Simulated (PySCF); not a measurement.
AlCl4 (SMILES [Cl][Al-]([Cl])([Cl])[Cl]), charge -1, singlet, geometry from GFN2-xTB (such geometries of metal compounds can be far from the true shape).

PySCF was given this input:
```python
from pyscf import gto, scf, solvent

mol = gto.M(
    atom='''
Cl   -1.63833617   -0.40545113   -1.27285185
Al   -0.00000000   -0.00000000   -0.00000000
Cl   -0.03611167    2.03579595    0.56825931
Cl    1.80441398   -0.41493338   -1.02010212
Cl   -0.12996614   -1.21541145    1.72469466
''',
    basis='6-31g',
    charge=-1,
    verbose=4,
)

mf = scf.RHF(mol)
mf.kernel()
```

Q: What does this run give for the nuclear repulsion energy, HOMO-LUMO gap, number of basis functions, Mulliken (on the basis functions themselves) charges in atom order, total energy, HOMO energy?

A: 
* **nuclear repulsion energy**: 487.1036 Eh
* **HOMO-LUMO gap**: 15.66 eV
* **number of basis functions**: 65
* **Mulliken (on the basis functions themselves) charges in atom order**: Cl1 -0.50, Al2 1.00, Cl3 -0.50, Cl4 -0.50, Cl5 -0.50
* **total energy**: -2080.1116 Eh
* **HOMO energy**: -8.08 eV
